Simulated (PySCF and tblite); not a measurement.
Values are calculated unless marked as measured or tabulated.
**C₃H₄BrF, numbered as in [F:1][CH2:2]/[CH:3]=[CH:4]\[Br:5]: conformational analysis**

Level: PBE0-D3(BJ)/pcSseg-1//PBE0-D3(BJ)/def2-SVP, thermal terms from GFN2-xTB, symmetry numbers and mirror pairs counted. Conformers within 4 kcal/mol (GFN2-xTB free energy) were kept, 2 at most. GIAO shieldings: PBE0/pcSseg-1. Shifts are against TMS (¹H), TMS (¹³C), CFCl3 (¹⁹F) at the same level. (PySCF 2.14, tblite 0.8.)

Torsions listed: F1–C2–C3–C4.

```csv
conformer,shape,symmetry,"E(GFN2, own minimum) kcal/mol",E(DFT) kcal/mol,G(298.15 K) kcal/mol,weight %,dipole D
1,-179°,Cs,0.00,0.00,0.00,99.3,0.97
2,1°,Cs,3.79,2.84,2.97,0.7,2.94
```

Weights (%) against temperature:

```json
{"T (K)": "250", "1": "99.7", "2": "0.3", "S(mix) cal/mol/K": "0.04"}
{"T (K)": "298.15", "1": "99.3", "2": "0.7", "S(mix) cal/mol/K": "0.08"}
{"T (K)": "320", "1": "99.1", "2": "0.9", "S(mix) cal/mol/K": "0.10"}
{"T (K)": "450", "1": "96.8", "2": "3.2", "S(mix) cal/mol/K": "0.28"}
{"T (K)": "500", "1": "95.7", "2": "4.3", "S(mix) cal/mol/K": "0.35"}
```

Averaged shifts at 298.15 K. ¹H: 6.54 (H3, 1H), 6.11 (H4, 1H), 5.25 (H2, 2H) ppm. ¹³C: 146.1 (C3), 125.1 (C4), 83.2 (C2) ppm. ¹⁹F: -252.6 (F1) ppm.

Coordinates of conformer 1 (Å):

```xyz
9

F    -2.301   -0.547    0.520
C    -1.250    0.118   -0.050
C     0.033   -0.578    0.267
C     1.248   -0.194   -0.118
Br    1.539    1.345   -1.159
H    -1.405    0.169   -1.144
H    -1.232    1.157    0.327
H    -0.054   -1.486    0.873
H     2.162   -0.732    0.136
```

Spin–orbit effects of the heavy atoms on shieldings are missing. At a carbon that bears Br the missing effect is some 10 ppm, beside I tens of ppm. Unscaled ¹⁹F shifts at such levels can be off by tens of ppm; differences between conformers or isomers are more reliable. Shifts are unscaled: against experiment ¹³C can be off by 15 ppm or more and ¹H by 0.8 ppm.

Search and properties took 21 s on 1 thread of Arm Neoverse V1, shared host (rough), launched as `OMP_NUM_THREADS=1 python ens_run.py task.json out`.
